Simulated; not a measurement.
Species: Cl12+. Configuration: [He] 2s2 3s1 (not the ground configuration).

All-electron calculation, non-relativistic Kohn-Sham, LDA (Slater exchange, Perdew-Wang correlation), spin-polarised, spherical densities, point nucleus; open shells are filled with parallel spins first. Program: a radial shooting solver on a logarithmic mesh with Libxc functionals.

Energy parts (hartree):
part                      energy
total                 -344.63512
kinetic                344.32282
electron-nucleus      -720.30079
Hartree                 44.06178
exchange-correlation   -12.71893

Orbitals (lengths in bohr, moments of r in powers of bohr; r(max) is where P^2 peaks; r(90%) holds 90 % of the orbital's charge):
| orbital | occ. | eigenvalue (hartree) | r(90%) | r(max) | <r> |
|---|---|---|---|---|---|
| 1s up | 1 | -122.0717 | 0.162 | 0.05994 | 0.09100 |
| 1s down | 1 | -122.0354 | 0.162 | 0.05995 | 0.09099 |
| 2s up | 1 | -25.24298 | 0.597 | 0.3340 | 0.3900 |
| 2s down | 1 | -25.18100 | 0.596 | 0.3342 | 0.3896 |
| 3s up | 1 | -10.17779 | 1.34 | 0.8870 | 0.9300 |
| 3s down | 0 | -9.95386 | 1.35 | 0.8852 | 0.9321 |

The highest occupied level is 3s up at -276.95 eV. The density falls to 0.001 e/bohr^3 at r = 1.83 bohr.

Timing: the run behind this took 0.04 s of wall time on one thread (processor not recorded).
